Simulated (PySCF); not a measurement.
C4H7Cl. Atoms are numbered in the order given.

```xyz
12

C     -2.9193     0.2457    -0.1162
C     -1.8141    -0.3861    -0.5131
C     -0.4451     0.2191    -0.5498
C      0.4958    -0.4790     0.4177
Cl     2.1501     0.1933     0.3243
H     -3.8918    -0.2534    -0.1088
H     -2.8929     1.2910     0.2089
H     -1.8878    -1.4347    -0.8305
H     -0.0210     0.1376    -1.5654
H     -0.4896     1.2917    -0.3046
H      0.5733    -1.5540     0.1996
H      0.1548    -0.3625     1.4557
```
Charge 0, spin multiplicity 1.

Geometry optimised at PBE0-D3(BJ)/def2-SVP. Other conformers were not sampled.

Level of theory: PySCF with HF/def2-TZVP.

ESP charges are fitted to the potential on shells at 1.4 to 2.0 van der Waals radii. Atomic charges (e):

| atom | Löwdin | Mulliken | IAO | meta-Löwdin | ESP fit |
|---|---|---|---|---|---|
| C1 | -0.20 | -0.27 | -0.29 | -0.24 | -0.57 |
| C2 | -0.20 | -0.18 | -0.12 | -0.09 | -0.18 |
| C3 | -0.27 | -0.10 | -0.21 | -0.15 | 0.17 |
| C4 | -0.46 | -0.07 | -0.17 | -0.10 | -0.20 |
| Cl5 | 0.24 | -0.20 | -0.14 | -0.16 | -0.21 |
| H6 | 0.12 | 0.13 | 0.14 | 0.11 | 0.23 |
| H7 | 0.12 | 0.13 | 0.13 | 0.10 | 0.24 |
| H8 | 0.14 | 0.12 | 0.13 | 0.10 | 0.15 |
| H9 | 0.14 | 0.11 | 0.13 | 0.10 | 0.03 |
| H10 | 0.14 | 0.10 | 0.13 | 0.10 | 0.05 |
| H11 | 0.12 | 0.11 | 0.14 | 0.11 | 0.14 |
| H12 | 0.12 | 0.12 | 0.15 | 0.11 | 0.15 |

Task: Give the Mayer and Wiberg (Löwdin basis) orders of the bonds. (Estimate from the structure and the level; the computed values follow.)

Result: 
| bond | Mayer | Wiberg |
|---|---|---|
| C1–C2 | 1.99 | 2.18 |
| C2–C3 | 0.94 | 1.22 |
| C3–C4 | 0.98 | 1.26 |
| C4–Cl5 | 0.99 | 1.58 |
| C1–H6 | 0.98 | 0.90 |
| C1–H7 | 0.97 | 0.89 |
| C2–H8 | 0.96 | 0.83 |
| C3–H9 | 0.98 | 0.84 |
| C3–H10 | 0.98 | 0.84 |
| C4–H11 | 0.98 | 0.89 |
| C4–H12 | 0.97 | 0.89 |
